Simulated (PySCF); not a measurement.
A species of formula C3H6BrFSi has this rotational fingerprint, computed with PySCF, PBE0-D3(BJ)/def2-SVP geometry optimisation, gas phase:

```
Rotational constants : A = 6158, B = 625.2, C = 573.6 MHz
Dipole components    : |μa| = 2.69 D, |μb| = 1.27 D, |μc| = 0.05 D
Inertial defect      : -9.33 u·Å²
κ                    : -0.98
```

**Question.** Which structure is it? (One computed conformer of each.)
A. `[F:1][Si@@H:2]([Br:3])[CH:4]1[CH2:5][CH2:6]1` with F1–Si2–C4–C5 90°
B. `[CH3:1]/[C:2]([F:3])=[CH:4]/[SiH2:5][Br:6]` with C2–C4–Si5–Br6 177°
C. `[CH2:1]=[CH:2][CH2:3][Si@@H:4]([F:5])[Br:6]` with C1–C2–C3–Si4 -102°, C2–C3–Si4–F5 -179°

**Answer.** B. It is C/C(F)=C/[SiH2]Br, a near-prolate asymmetric top. The candidates at the same level (rigid rotor, commonest isotopes):

| SMILES | A (MHz) | B (MHz) | C (MHz) | μa (D) | μb (D) | μc (D) | Δ (u·Å²) | point group | rotor |
| --- | --- | --- | --- | --- | --- | --- | --- | --- | --- |
| C/C(F)=C/[SiH2]Br | 6158 | 625.2 | 573.6 | 2.69 | 1.27 | 0.05 | -9.33 | near Cs | near-prolate asymmetric top |
| F[Si@@H](Br)C1CC1 | 3075 | 1073 | 839.0 | 2.27 | 1.32 | 0.17 | -33.10 | C1 | asymmetric top |
| C=CC[Si@@H](F)Br | 2383 | 1134 | 820.7 | 1.88 | 0.34 | 0.06 | -41.81 | C1 | asymmetric top |

`C=CC[Si@@H](F)Br` has B 81 % too high; `F[Si@@H](Br)C1CC1` has B 72 % too high. No structure here is proved a minimum.

Timing: 3 timed runs behind this (PBE0-D3(BJ)/def2-SVP geometry optimisation; inputs of 12 atoms) took 55 s to 2.2 min of wall time each, on one thread of Arm Neoverse V1. The hosts were shared, so the times are rough.
